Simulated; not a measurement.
Reactions of AlF2H3Si, SMILES `F[SiH](F)[AlH2]`.

Program: an electronic-structure code. Geometries: PBE0-D4/def2-TZVP. ΔE: electronic, gas phase. CCSD(T)/CBS adds triple-zeta CCSD(T) − MP2 to the extrapolated MP2 energy (def2 sets, frozen cores). This one scheme is used for every species. Functionals use def2-TZVPP. B3LYP here is the variant with VWN-RPA as its local correlation; programs differ in this. One conformer a species, not always the lowest. Close contacts that the SMILES don't draw, and that count in the energies: H···Al 2.01 Å in `[AlH2][S][AlH][SiH3]`.

| reaction | B2PLYP (kJ/mol) | MP2/CBS(def2) (kJ/mol) | B3LYP-D4 (kJ/mol) | CCSD/CBS(def2) (kJ/mol) | CCSD(T)/CBS(def2) (kJ/mol) |
| --- | --- | --- | --- | --- | --- |
| `F[SiH](F)[AlH2]` + `N=C(N)O` → `N/C(O)=[N]\[AlH2]` + `F[SiH2]F` | -135 | -142 | -130 | -128 | -128 |
| `F[SiH](F)[AlH2]` + `[SiH3][AlH][SH]` → `[AlH2][S][AlH][SiH3]` + `F[SiH2]F` | -139 | -163 | -136 | -144 | -149 |
| `F[SiH](F)[AlH2]` + `S[SiH2]Cl` → `F[SiH](F)S[SiH2]Cl` + `[AlH3]` | -78 | -94 | -80 | -80 | -82 |
| `F[SiH](F)[AlH2]` + `N=C(F)O[SiH3]` → `N=[C](F)[AlH2]` + `F[SiH](F)O[SiH3]` | -197 | -210 | -189 | -202 | -201 |
| `F[SiH](F)[AlH2]` + `B[SiH2]OC` → `CO[SiH2][BH][AlH2]` + `F[SiH2]F` | 0 | -4 | 1 | -2 | -3 |
| `F[SiH](F)[AlH2]` + `OP[SiH3]` → `O[P]([AlH2])[SiH3]` + `F[SiH2]F` | -60 | -72 | -58 | -60 | -63 |
| `F[SiH](F)[AlH2]` + `C=C=N` → `C=C=N[SiH](F)F` + `[AlH3]` | -96 | -105 | -92 | -94 | -93 |
| `F[SiH](F)[AlH2]` + `C=C[SiH2]O` → `C=C[SiH2]O[SiH](F)F` + `[AlH3]` | -161 | -169 | -161 | -164 | -162 |
| `F[SiH](F)[AlH2]` + silanol → `F[SiH](F)O[SiH3]` + `[AlH3]` | -160 | -166 | -156 | -162 | -159 |
| `F[SiH](F)[AlH2]` + `OB1CC1` → `[AlH2][O]B1CC1` + `F[SiH2]F` | -169 | -175 | -162 | -166 | -164 |

Largest T1 diagnostic: 0.015, for `C=C=N`.

Wall-clock times of runs on species here (4 to 13 atoms): PBE0-D4/def2-TZVPP single point (23 runs), 0.35 to 8.5 s each on 2 to 4 threads, plus one NVIDIA H100 GPU for one of the runs; CCSD(T)/def2-TZVPP single point (23 runs), 0.85 s to 10 min each on 2 to 4 threads, plus one NVIDIA H100 GPU for one of the runs. They ran on various AMD EPYC, Arm Neoverse and Intel Xeon processors (where recorded). Some hosts and some GPUs were shared with other jobs. The program was a development build.
